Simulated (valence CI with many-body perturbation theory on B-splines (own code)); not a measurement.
**Fl9+: E2, M1 decay**

Computed by valence CI with perturbative core correlation (CI+MBPT): five valence electrons over a frozen Dirac-Fock core [Rn] 5f14, a basis of 7 s, 7 p, 8 d, 6 f, 4 g, 1 h functions for each j, with the one-electron correlation potential Σ1, the two-electron term Σ2, the three-electron term Σ3, Breit, model QED; selected CI, second order for the rest, scaled by the run's own slope (own B-spline code, finite nucleus).

No measured spectrum was set against this ion. As an estimate, terms of the open shell hold to 2 to 4 % of their energy, and close levels can change places. Among the levels kept, up to 1400 cm⁻¹ of a level comes from second order outside the variational space, and about a tenth of that is noise between levels of different J, which matters for small intervals. Excitations out of the core, of the other parity, are not computed and may begin above about 41.2 eV (a cautious bound); beyond it only levels of the ground parity were kept, without lifetimes. The start configuration was taken from a lighter ion of the sequence.

Lines 1 to 50 of 120 in falling wavelength, among levels below 332690 cm⁻¹, chosen from the decays that carry over 1 % of a level's rate. Wavelengths and rates use the calculated energies, so an error of 2000 cm⁻¹ moves a line at 3046 nm by 61 % and its rate by three times that or more. Electric multipoles are in the length gauge, E1 and E2 with the static RPA response of the core. Weak lines are less certain than strong ones. Lines between different terms over intervals too small for the method are left out, as are lines whose strength nearly cancels. Branching is blank where the lifetime is uncertain.

Levels are named by their leading jj configuration (3d3/2^4 stands for four electrons in 3d with j = 3/2), which in mixed levels can hold well under half, so a name can repeat and another be missing. Letters in brackets count levels of one name in rising energy.

```tsv
λ vac (nm)	Upper	Lower	Type	A (s⁻¹)	Branch %
3046	(6d3/2^3 6d5/2^2) J=9/2	(6d3/2^3 6d5/2^2) J=11/2	M1	3.49e-01	5.1
2795	(6d3/2^3 6d5/2^2) J=11/2	(6d3/2^3 6d5/2^2) J=7/2 [a]	E2	2.64e-07	
1592	(6d3/2^3 6d5/2^2) J=7/2 [b]	(6d3/2^3 6d5/2^2) J=5/2 [b]	M1	1.79e+00	4.1
1458	(6d3/2^3 6d5/2^2) J=9/2	(6d3/2^3 6d5/2^2) J=7/2 [a]	M1	3.77e+00	55.4
1364	(6d3/2^3 6d5/2^2) J=5/2 [b]	(6d3/2^3 6d5/2^2) J=3/2 [a]	M1	3.74e+00	2.6
1163	(6d3/2^3 6d5/2^2) J=1/2	(6d3/2^3 6d5/2^2) J=3/2 [a]	M1	1.72e+01	99.7
791.1	(6d3/2^3 6d5/2^2) J=7/2 [a]	(6d3/2^3 6d5/2^2) J=5/2 [a]	M1	2.17e+01	2.9
685.7	(6d3/2^3 6d5/2^2) J=7/2 [b]	(6d3/2^3 6d5/2^2) J=7/2 [a]	M1	7.28e+00	16.7
616.3	(6d3/2^2 6d5/2^3) J=1/2 [b]	(6d3/2^2 6d5/2^3) J=3/2 [a]	M1	3.96e+01	1.9
600.0	(6d3/2^2 6d5/2^3) J=7/2 [b]	(6d3/2^2 6d5/2^3) J=7/2 [a]	M1	1.36e+01	2.1
587.8	(6d3/2^2 6d5/2^3) J=1/2 [a]	(6d3/2^3 6d5/2^2) J=3/2 [b]	M1	4.87e+01	2.3
582.2	(6d3/2^2 6d5/2^3) J=9/2 [c]	(6d3/2^2 6d5/2^3) J=9/2 [b]	M1	3.51e+01	4.0
567.2	(6d3/2^3 6d5/2^2) J=3/2 [b]	(6d3/2^3 6d5/2^2) J=1/2	M1	6.50e+00	1.9
529.3	(6d3/2^3 6d5/2^2) J=3/2 [b]	(6d3/2^3 6d5/2^2) J=5/2 [b]	M1	1.86e+01	5.5
477.5	(6d3/2^3 6d5/2^2) J=5/2 [b]	(6d3/2^3 6d5/2^2) J=5/2 [a]	M1	9.94e+01	70.2
467.3	(6d3/2^2 6d5/2^3) J=5/2 [b]	(6d3/2^3 6d5/2^2) J=3/2 [b]	M1	4.67e+01	2.6
462.2	(6d3/2^2 6d5/2^3) J=3/2 [c]	(6d3/2^2 6d5/2^3) J=1/2 [b]	M1	2.04e+01	1.5
382.7	(6d3/2^2 6d5/2^3) J=3/2 [c]	(6d3/2^4 7s) J=1/2	M1	1.78e+01	1.3
381.3	(6d3/2^3 6d5/2^2) J=3/2 [b]	(6d3/2^3 6d5/2^2) J=3/2 [a]	M1	3.77e+01	11.1
367.3	(6d3/2^3 6d5/2^2) J=7/2 [b]	(6d3/2^3 6d5/2^2) J=5/2 [a]	M1	4.91e-01	1.1
363.4	(6d3/2^2 6d5/2^3) J=3/2 [c]	(6d3/2^2 6d5/2^3) J=5/2 [c]	M1	3.62e+01	2.7
351.8	(6d3/2^2 6d5/2^3) J=3/2 [b]	(6d3/2^2 6d5/2^3) J=5/2 [a]	M1	2.53e+01	2.3
345.8	(6d3/2^2 6d5/2^3) J=9/2 [a]	(6d3/2^3 6d5/2^2) J=7/2 [b]	M1	1.53e+02	13.2
323.3	(6d3/2^2 6d5/2^3) J=5/2 [c]	(6d3/2^3 6d5/2^2) J=3/2 [b]	M1	3.49e+02	14.6
321.0	(6d3/2^2 6d5/2^3) J=5/2 [a]	(6d3/2^3 6d5/2^2) J=3/2 [a]	M1	3.61e+01	1.1
317.4	(6d3/2^2 6d5/2^3) J=7/2 [a]	(6d3/2^3 6d5/2^2) J=5/2 [b]	M1	2.77e+02	16.2
311.3	(6d3/2^2 6d5/2^3) J=5/2 [a]	(6d3/2^3 6d5/2^2) J=7/2 [a]	M1	2.15e+02	6.4
310.4	(6d3/2^3 6d5/2^2) J=5/2 [a]	(6d3/2^4 6d5/2) J=5/2	M1	1.27e+03	100.0
303.5	(6d3/2^2 6d5/2^3) J=7/2 [a]	(6d3/2^3 6d5/2^2) J=9/2	M1	3.74e+02	21.8
294.0	(6d3/2^2 6d5/2^3) J=5/2 [b]	(6d3/2^3 6d5/2^2) J=7/2 [b]	M1	1.81e+02	10.2
288.7	(6d3/2^2 6d5/2^3) J=1/2 [a]	(6d3/2^3 6d5/2^2) J=1/2	M1	7.35e+02	35.2
278.7	(6d3/2^2 6d5/2^3) J=11/2	(6d3/2^3 6d5/2^2) J=9/2	M1	1.81e+02	15.0
274.7	(6d3/2 6d5/2^4) J=5/2 [a]	(6d3/2^2 6d5/2^3) J=3/2 [a]	M1	2.26e+02	4.6
271.6	(6d3/2^2 6d5/2^3) J=1/2 [b]	(6d3/2^3 6d5/2^2) J=3/2 [b]	M1	2.35e+01	1.1
261.7	(6d3/2^2 6d5/2^3) J=3/2 [a]	(6d3/2^3 6d5/2^2) J=1/2	M1	1.32e+02	3.8
255.4	(6d3/2^2 6d5/2^3) J=11/2	(6d3/2^3 6d5/2^2) J=11/2	M1	1.02e+03	84.9
253.3	(6d3/2^2 6d5/2^3) J=3/2 [a]	(6d3/2^3 6d5/2^2) J=5/2 [b]	M1	5.64e+02	16.2
251.2	(6d3/2^2 6d5/2^3) J=7/2 [a]	(6d3/2^3 6d5/2^2) J=7/2 [a]	M1	6.15e+02	35.9
251.0	(6d3/2^3 6d5/2^2) J=3/2 [b]	(6d3/2^3 6d5/2^2) J=5/2 [a]	M1	3.73e+01	11.0
250.5	(6d3/2^2 6d5/2^3) J=9/2 [a]	(6d3/2^3 6d5/2^2) J=11/2	M1	3.83e+02	33.2
248.2	(6d3/2^2 6d5/2^3) J=5/2 [b]	(6d3/2^3 6d5/2^2) J=5/2 [b]	M1	7.14e+02	40.0
241.3	(6d3/2^2 6d5/2^3) J=3/2 [c]	(6d3/2^2 6d5/2^3) J=1/2 [a]	M1	1.43e+01	1.1
240.5	(6d3/2^2 6d5/2^3) J=5/2 [d]	(6d3/2^2 6d5/2^3) J=5/2 [b]	M1	1.21e+02	3.7
238.7	(6d3/2^2 6d5/2^3) J=7/2 [b]	(6d3/2^3 6d5/2^2) J=7/2 [b]	M1	1.41e+02	21.6
237.7	(6d3/2^2 6d5/2^3) J=9/2 [b]	(6d3/2^3 6d5/2^2) J=7/2 [b]	M1	1.93e+02	7.6
235.9	(6d3/2^2 6d5/2^3) J=5/2 [d]	(6d3/2^2 6d5/2^3) J=3/2 [a]	M1	1.49e+02	4.6
231.3	(6d3/2^2 6d5/2^3) J=1/2 [a]	(6d3/2^3 6d5/2^2) J=3/2 [a]	M1	1.30e+03	62.4
229.9	(6d3/2^2 6d5/2^3) J=9/2 [a]	(6d3/2^3 6d5/2^2) J=7/2 [a]	M1	5.96e+02	51.6
229.6	(6d3/2^2 6d5/2^3) J=5/2 [c]	(6d3/2^3 6d5/2^2) J=7/2 [b]	M1	6.01e+02	25.2
225.3	(6d3/2 6d5/2^4) J=5/2 [a]	(6d3/2^2 6d5/2^3) J=7/2 [a]	M1	9.65e+02	19.4
```

The calculation behind this took 22 min (wall time) on one thread of Intel Xeon at 2.3 GHz. The host was shared with other jobs.
